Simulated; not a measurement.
`[SiH3][GeH2][SH]` + `BNC` → `BN(C)[SiH3]` + `[SH][GeH3]` at 298.15 K and 1 bar (cleavage of the Si–Ge bond).

Calculated with an electronic-structure code (gas phase, PBE0-D4/def2-TZVP geometries, no zero-point term in ΔE). CCSD(T)/CBS is the MP2 limit (def2-TZVPP, def2-QZVPP) plus CCSD(T) − MP2 in def2-TZVPP, frozen cores. For Ge outer-core shells are correlated without core-valence functions, which leaves a few kJ/mol of doubt a bond. Scalar relativity is left out up to krypton. One conformer a species, not always the lowest.

```csv
species,CCSD(T)/CBS energy (Eh),H − E (kJ/mol),S (J/(mol·K))
`[SiH3][GeH2][SH]`,-2766.58811,151.5,354.0
`BNC`,-121.18426,215.2,268.0
`BN(C)[SiH3]`,-411.47782,259.5,321.7
`[SH][GeH3]`,-2476.30083,99.2,286.9
```

H − E and S are ideal-gas, rigid-rotor, harmonic terms from PBE0-D4/def2-TZVP, for one conformer and one mirror image of each species. 1 Eh = 2625.50 kJ/mol, R = 8.31446 J/(mol·K).

Problem. By hand: ΔE, ΔH, ΔS and ΔG.

Solution. ΔE = (-411.47782) + (-2476.30083) − (-2766.58811) − (-121.18426) = -0.00628 Eh = -16.5 kJ/mol. Δ(H − E) = 259.5 + 99.2 − 151.5 − 215.2 = -8.0, so ΔH = -24.5 kJ/mol. ΔS = 321.7 + 286.9 − 354.0 − 268.0 = -13.4 J/(mol·K). ΔG = -24.5 − 298.15 × (-13.4)/1000 = -20.5 kJ/mol.

Problem. By hand: the equilibrium constant, and the temperature at which ΔG would vanish if ΔH and ΔS stayed fixed.

Solution. log₁₀ K = −ΔG/(RT ln 10) = 3.6. ΔG = 0 at ΔH/ΔS = 1828 K, though so small a ΔS makes that figure unsure.

The number of gas molecules stays the same, so ΔS is small and ΔH decides. A doubt of 5 kJ/mol in ΔE shifts log₁₀ K by 0.9 here. Other conformers and mirror images would add mixing entropy, several J/(mol·K) or more a flexible species. These are equilibria of isolated gas molecules and say nothing of rates. Largest T1 diagnostic: 0.012 (customary marks: 0.02 for closed shells, 0.045 for open ones).

Wall-clock times of runs on species here (6 to 12 atoms): PBE0-D4/def2-TZVPP single point (4 runs), 0.85 to 4.9 s each; MP2/def2-QZVPP single point (4 runs), 4.6 to 41 s each; PBE0-D4/def2-TZVP relaxation (4 runs), 4.7 to 52 s each; CCSD(T)/def2-TZVPP single point (4 runs), 10 s to 11 min each; PBE0-D4/def2-TZVP vibrational analysis (4 runs), 28 s to 3.8 min each. They ran on 2 to 4 threads of Arm Neoverse V2 or Intel Xeon Platinum 8259CL (where recorded). Some hosts were shared, and the program was a development build.
